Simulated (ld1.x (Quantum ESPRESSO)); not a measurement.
# Pseudopotential generation for nitrogen (N): TM, BP86, scalar-relativistic.

nitrogen (N), norm-conserving Troullier–Martins (Kleinman–Bylander form), made with ld1.x (Quantum ESPRESSO) 7.5 (BP86, scalar-relativistic). Core [He], reference 2s2 2p3. Waves: 2s (bound): rc 1.05 bohr; 2p (bound): rc 2.00 bohr; 3d channel at 0.45 Ry: rc 1.90 bohr. Local part: all-electron potential smoothed inside 1.85 bohr (lloc = -1). Core correction: a·sin(br)/r model core, default radius (core density twice the valence density).

All-electron outer shells of the reference configuration (BP86, scalar-relativistic, ld1.x):

```csv
shell,level (eV),outermost node (bohr),outermost maximum (bohr)
1s,-385.19,–,0.15
2s,-18.68,0.32,1.02
2p,-7.19,–,0.97
```

Results:

- Cutoffs needed: 50 Ry and 120 Ry (the cutoffs (Ry, on a coarse ladder) from which the occupation-weighted sum of valence levels, in a spherical-Bessel basis at the reference potential, stays within 10 and 1 mRy of its value at 400 Ry)
- Ghost test: ghost state, extra bound levels that the all-electron valence spectrum of the same l lacks: s at -32.1 eV; a true bound ghost makes a file unfit for plane-wave use (spherical-Bessel basis up to 400 Ry, 20 bohr box)
- Configuration tests: 3 of 7 tests not solved or not reliable; not counted: 2s2 2p1 (solver errors, printed error -78.0 eV); 2s2 2p0 (solver errors, printed error -18.1 eV); 2s1 2p0 (solver errors, printed error -5.2 eV)

Generation and tests took about 0.76 s on one core of a shared server CPU.
